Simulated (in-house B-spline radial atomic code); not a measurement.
Successive ionisation energies of mendelevium; each step leads to the configuration of the next row (after the last: bare). NIST's values go from ground level to ground level; the uncertainty of those that are theory runs from under 0.1 % in few-electron ions to several per cent in heavy many-electron ones. Computed with a B-spline radial code for spherical atoms: non-relativistic Hartree-Fock, average of the configuration, point nuclei.

This level leaves out relativity, spin-orbit splitting included, which matters for heavy ions.

| ion | configuration | ionisation energy (eV) | tabulated value (eV) | computed minus tabulated (eV) | highest orbital | largest mean radius (bohr) |
| --- | --- | --- | --- | --- | --- | --- |
| Md88+ | [Ne] 3s2 3p1 | 12615.5 | 14800 | -2185 | 3p | 0.14272 |
| Md89+ | [Ne] 3s2 | 12945.9 | 15200 | -2254 | 3s | 0.14235 |
| Md90+ | [Ne] 3s1 | 13117.4 | 15400 | -2283 | 3s | 0.14194 |
| Md91+ | [He] 2s2 2p6 | 30318.5 | 31000 | -681 | 2p | 0.061405 |
| Md92+ | [He] 2s2 2p5 | 30774.1 | 31500 | -726 | 2p | 0.06122 |
| Md93+ | [He] 2s2 2p4 | 31232.5 | 32000 | -768 | 2p | 0.061036 |
| Md94+ | [He] 2s2 2p3 | ? | ? | ? | ? | ? |
| Md95+ | [He] 2s2 2p2 | 32157.6 | 39500 | -7342 | 2p | 0.060672 |
| Md96+ | [He] 2s2 2p1 | 32624.3 | 40100 | -7476 | 2p | 0.060492 |
| Md97+ | [He] 2s2 | 33203.6 | 41000 | -7796 | 2s | 0.060312 |
| Md98+ | [He] 2s1 | ? | ? | ? | ? | ? |
| Md99+ | 1s2 | ? | ? | ? | ? | ? |
| Md100+ | 1s1 | 138791.7 | 164764 | -25972 | 1s | 0.014851 |

(1) Fill in the row of Md94+.

(2) Fill in the row of Md98+.

(3) Fill in the row of Md99+.

(4) Where is the largest jump?

Results:

(1) ionisation energy (eV): 31693.7; tabulated value (eV): 32500; computed minus tabulated (eV): -806; highest orbital: 2p; largest mean radius (bohr): 0.060854.

(2) ionisation energy (eV): 33611.2; tabulated value (eV): 41548; computed minus tabulated (eV): -7937; highest orbital: 2s; largest mean radius (bohr): 0.060146.

(3) ionisation energy (eV): 137077.0; tabulated value (eV): 162066; computed minus tabulated (eV): -24989; highest orbital: 1s; largest mean radius (bohr): 0.014907.

(4) From Md98+ to Md99+, by a factor of 4.08 (33611 to 137080 eV); the highest orbital goes from 2s to 1s.

Run times: 13 timed runs behind this took 0.02 to 0.04 s of wall time each (median 0.03 s), on one thread (processor not recorded).
